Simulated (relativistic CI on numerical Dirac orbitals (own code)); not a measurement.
# Inner-shell lines of Ga18+

Calculated at this level of theory: Dirac-Coulomb-Breit CI, KLI orbitals optimised for each configuration, model QED (radiative potential, 1s self-energy scaled to tabulated hydrogen-like ionisation energies), unscaled Slater integrals (own radial code, finite nucleus).

Configuration list (outside the closed core 2s2 2p6): 1s²3s²3p, 1s3s²3p², 1s3s²3p4p, 1s3s3p³, 1s3s3p²4p, 1s²3s3p². Levels of other configurations are missing.

The table holds the strongest lines. The upper levels have an inner-shell vacancy. Auger decay, open to those above the ionisation limit, is not computed, and radiative decays to configurations outside the model are missing too. Absolute energies can be off by a few tenths of a per cent, so close lines can change order. LS names give the leading component, which can be well under half, for lower levels too. Brackets number the levels in order of energy.

```csv
E (eV),Upper,Lower,A (s⁻¹),gA (s⁻¹)
10409.1,1s3s²3p² ⁴P5/2 [13],1s²3s²3p ²P°3/2 [2],1.59e+13,9.51e+13
10410.0,1s3s3p³ ⁴S°3/2 [20],1s²3s3p² ⁴P5/2 [5],1.36e+14,5.46e+14
10411.6,1s3s3p³ ²D°3/2 [25],1s²3s3p² ²D3/2 [6],5.44e+13,2.18e+14
10411.6,1s3s²3p² ²P1/2 [14],1s²3s²3p ²P°3/2 [2],6.40e+13,1.28e+14
10412.8,1s3s3p³ ⁴S°3/2 [20],1s²3s3p² ⁴P3/2 [4],1.00e+14,4.00e+14
10413.5,1s3s3p³ ²D°3/2 [28],1s²3s3p² ²D3/2 [6],6.54e+13,2.62e+14
10413.7,1s3s²3p² ²D3/2 [15],1s²3s²3p ²P°3/2 [2],6.42e+13,2.57e+14
10415.4,1s3s3p³ ⁴S°3/2 [20],1s²3s3p² ⁴P1/2 [3],7.19e+13,2.88e+14
10417.5,1s3s²3p² ²P1/2 [14],1s²3s²3p ²P°1/2 [1],1.91e+14,3.83e+14
10417.5,1s3s²3p² ²D5/2 [16],1s²3s²3p ²P°3/2 [2],7.67e+13,4.60e+14
10419.2,1s3s3p³ ⁴D°7/2 [24],1s²3s3p² ⁴P5/2 [5],8.86e+13,7.09e+14
10419.6,1s3s²3p² ²D3/2 [15],1s²3s²3p ²P°1/2 [1],1.21e+14,4.83e+14
10419.7,1s3s²3p² ²D3/2 [17],1s²3s²3p ²P°3/2 [2],1.76e+14,7.06e+14
10419.8,1s3s3p³ ²P°1/2 [30],1s²3s3p² ²D3/2 [6],1.18e+14,2.37e+14
10420.7,1s3s3p³ ²P°3/2 [31],1s²3s3p² ²D3/2 [6],9.01e+13,3.60e+14
10420.8,1s3s3p³ ⁴D°5/2 [21],1s²3s3p² ⁴P3/2 [4],8.80e+13,5.28e+14
10420.9,1s3s3p³ ⁴D°3/2 [22],1s²3s3p² ⁴P3/2 [4],3.79e+13,1.52e+14
10423.5,1s3s3p³ ⁴D°3/2 [22],1s²3s3p² ⁴P1/2 [3],5.12e+13,2.05e+14
10423.8,1s3s3p³ ⁴D°1/2 [23],1s²3s3p² ⁴P1/2 [3],8.93e+13,1.79e+14
10425.2,1s3s3p³ ²D°3/2 [25],1s²3s3p² ⁴P5/2 [5],2.73e+13,1.09e+14
10425.5,1s3s3p³ ⁴P°5/2 [26],1s²3s3p² ⁴P5/2 [5],8.50e+13,5.10e+14
10426.8,1s3s²3p² ²S1/2 [18],1s²3s²3p ²P°3/2 [2],9.16e+13,1.83e+14
10427.1,1s3s3p³ ²D°3/2 [28],1s²3s3p² ⁴P5/2 [5],2.66e+13,1.07e+14
10428.0,1s3s3p³ ²D°3/2 [25],1s²3s3p² ⁴P3/2 [4],2.44e+13,9.75e+13
10428.5,1s3s3p³ ⁴P°1/2 [27],1s²3s3p² ⁴P3/2 [4],8.82e+13,1.76e+14
10430.2,1s3s3p³ ²D°3/2 [34],1s²3s3p² ²D3/2 [6],3.39e+13,1.36e+14
10747.6,1s3s3p²4p ⁴D°7/2 [71],1s²3s3p² ⁴P5/2 [5],3.28e+13,2.63e+14
10747.9,1s3s3p²4p ⁴D°5/2 [68],1s²3s3p² ⁴P3/2 [4],3.55e+13,2.13e+14
10749.0,1s3s3p²4p ⁴P°5/2 [74],1s²3s3p² ⁴P5/2 [5],2.98e+13,1.79e+14
10749.3,1s3s3p²4p ²D°3/2 [95],1s²3s3p² ²D3/2 [6],3.32e+13,1.33e+14
10749.9,1s3s3p²4p ²F°5/2 [97],1s²3s3p² ²D3/2 [6],3.90e+13,2.34e+14
10753.4,1s3s²3p4p ²D3/2 [44],1s²3s²3p ²P°1/2 [1],4.24e+13,1.70e+14
10754.0,1s3s²3p4p ²D5/2 [50],1s²3s²3p ²P°3/2 [2],5.43e+13,3.26e+14
10754.1,1s3s3p²4p ⁴D°7/2 [81],1s²3s3p² ⁴P5/2 [5],2.07e+13,1.65e+14
10755.2,1s3s²3p4p ²S1/2 [52],1s²3s²3p ²P°3/2 [2],5.17e+13,1.03e+14
```

The run behind this took 0.41 s of wall time on one thread (processor not recorded).
